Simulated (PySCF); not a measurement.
Ga(SMe2)H3, C2H9GaS.
SMILES: `[H][Ga]([H])([H])<-[S](C)C`

The closed-shell ground state was solved at several levels (PySCF, density fitting, gas phase). Isolated species at its PBE0-D3(BJ)/def2-SVP geometry, gas phase. The calculation is non-relativistic and has no spin–orbit coupling, an omission that weighs most on gallium.

```csv
level,basis functions,HOMO (eV),LUMO (eV),gap (eV),dipole (D)
PBE0/def2-SVPD,177,-7.61,0.03,7.64,4.38
PBE/pcSseg-1 (pcSseg-2 on Ga),166,-6.42,-0.68,5.74,4.34
B3LYP/pcSseg-1 (pcSseg-2 on Ga),166,-7.45,-0.01,7.44,4.35
```

Q: Estimate the row for PBE0/pcSseg-1 (pcSseg-2 on Ga), a basis of 166 functions; the other rows only guide the guess.

A: HOMO -7.64 eV, LUMO 0.21 eV, gap 7.85 eV, dipole 4.36 D.

Q: Over all these levels, which gives the widest orbital gap and which the narrowest?

A: PBE0/pcSseg-1 (pcSseg-2 on Ga) (global hybrid, 25 % exact exchange) has the widest, 7.85 eV, and PBE/pcSseg-1 (pcSseg-2 on Ga) (GGA) the narrowest, 5.74 eV. The two share the basis. From the narrowest to the widest the HOMO moves by -1.22 eV and the LUMO by +0.89 eV.

Q: In the pcSseg-1 (pcSseg-2 on Ga) basis, how does the gap go with the fixed share of exact exchange?

A: PBE (0 %) 5.74 eV; B3LYP (20 %) 7.44 eV; PBE0 (25 %) 7.85 eV. Each rise in the share widens the gap here.

Q: How far do the dipole and the HOMO energy spread over the levels?

A: The dipole runs from 4.34 to 4.38 D (mean 4.36 D) and the HOMO from -7.64 to -6.42 eV.

Wall times with 13 atoms in the input: B3LYP/pcSseg-1 Ga:pcSseg-2 NMR shielding, 45 s; PBE/pcSseg-1 Ga:pcSseg-2 NMR shielding, 66 s; PBE0/pcSseg-1 Ga:pcSseg-2 NMR shielding, 70 s; TDDFT PBE0/def2-SVPD, 77 s. They ran on one thread of Intel Xeon at 2.5 GHz. This isn't a like-for-like benchmark. The hosts were shared with other jobs.
